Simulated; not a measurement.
Species: Ho4+. Configuration: [Kr] 4d10 4f9 5s2 5p4 5f2 (not the ground configuration). Calculated with a radial shooting solver on a logarithmic mesh with Libxc functionals: Dirac Kohn-Sham, revPBE, spin-unpolarised, spherical densities, finite nucleus; open shells fill j = l - 1/2 first; Fermi nuclear charge, rms radius 5.2022 fm.

Normalised radial functions P(r) = r R(r) (large component), r in bohr:

r           5s1/2    5f7/2
0.001585   0.0733   0.0000
0.002148   0.0915   0.0000
0.002911   0.1124   0.0000
0.003946   0.1348   0.0000
0.005348   0.1565   0.0000
0.00719    0.1725   0.0000
0.009744   0.1766   0.0000
0.01321    0.1582   0.0000
0.0179     0.1058   0.0001
0.02406    0.0155   0.0003
0.03261   -0.1102   0.0008
0.0442    -0.2326   0.0021
0.0599    -0.2793   0.0057
0.08118   -0.1699   0.0141
0.1091     0.0926   0.0318
0.1479     0.3627   0.0659
0.2005     0.3443   0.1206
0.2717    -0.0817   0.1894
0.3653    -0.5388   0.2469
0.495     -0.4594   0.2589
0.6709     0.2528   0.1937
0.9093     0.9525   0.0474
1.232      1.0509  -0.1639
1.657      0.6515  -0.3918
2.245      0.2260  -0.5716
3.043      0.0407  -0.6108
4.124      0.0032  -0.4436
5.545      0.0001  -0.2008
7.515      0.0000  -0.0471
10.18      0.0000  -0.0045

5s1/2: eigenvalue -110.10 eV, 4 radial nodes at r = 0.0251, 0.0995, 0.259, 0.612 bohr, <r> = 1.20 bohr, 90 % of the charge inside 1.71 bohr. 5f7/2 (empty): eigenvalue -20.787 eV, 1 radial node at r = 0.981 bohr, <r> = 3.12 bohr, 90 % of the charge inside 4.60 bohr.

Run time: the calculation behind this took 0.22 s (wall time) on one thread (processor not recorded).
